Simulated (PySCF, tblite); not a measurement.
Structures optimised with GFN2-xTB, isolated species. One conformer each, none proved a minimum here. Atom numbers follow the mapped SMILES.

Task: Order the C–C distances, shortest first.
A. C3–C4 in `[CH2:1]=[CH:2][CH2:3]/[CH:4]=[CH:5]/[CH2:6][CH:7]=[CH2:8]` with C1–C2–C3–C4 117°, C2–C3–C4–C5 117°, C4–C5–C6–C7 117°, C5–C6–C7–C8 117°
B. C1–C2 in `[CH3:1][C:2]1=[CH:3][C@@H:4]2[CH2:5][CH2:6][C@H:7]1[CH2:8]2`
C. C3–C4 in `[PH2:1][P:2]1[CH2:3][CH2:4][S:5][CH2:6][CH2:7]1` with H–P1–P2–C3 176° and 84°, P1–P2–C3–C4 163°, P2–C3–C4–S5 -72°, C3–C4–S5–C6 63°, C4–S5–C6–C7 -62°
D. C3–C4 in `[O-:1][n+:2]1[cH:3][cH:4][c:5]([Cl:6])[cH:7][cH:8]1`

Result: D (1.373 Å), B (1.486 Å), A (1.500 Å), C (1.519 Å).

- 1.373 Å: aromatic, aromatic CH next to a ring nitrogen to aromatic CH carbon, in a 6-membered ring
- 1.486 Å: drawn single, allylic carbon to fully substituted alkene carbon
- 1.500 Å: drawn single, allylic carbon to alkene CH carbon
- 1.519 Å: drawn single, sp3 carbon bound to phosphorus to sp3 carbon bound to sulfur, in a 6-membered ring

Task: Order these C–C–C angles, narrowest first.
A. C6–C7–C8 in `[CH3:1][C:2](=[O:3])[P@:4]1(=[O:5])[CH2:6][CH2:7][CH:8]=[C:9]1[F:10]` with C1–C2–P4–O5 -34°, C2–P4–C6–C7 -86°, P4–C6–C7–C8 -21°, C6–C7–C8–C9 15°, C2–P4–C9–C8 96°
B. C2–C7–C8 in `[CH3:1][C:2]1=[CH:3][C@@H:4]2[CH2:5][CH2:6][C@H:7]1[CH2:8]2`
C. C4–C5–C6 in `[CH2:1]=[CH:2][CH2:3]/[CH:4]=[CH:5]/[CH2:6][CH:7]=[CH2:8]` with C1–C2–C3–C4 117°, C2–C3–C4–C5 117°, C4–C5–C6–C7 117°, C5–C6–C7–C8 117°
D. C5–C7–C8 in `[O-:1][n+:2]1[cH:3][cH:4][c:5]([Cl:6])[cH:7][cH:8]1`

Result: B (100.7°), A (109.0°), D (119.5°), C (124.8°).

The numbers are calculated, not measured.
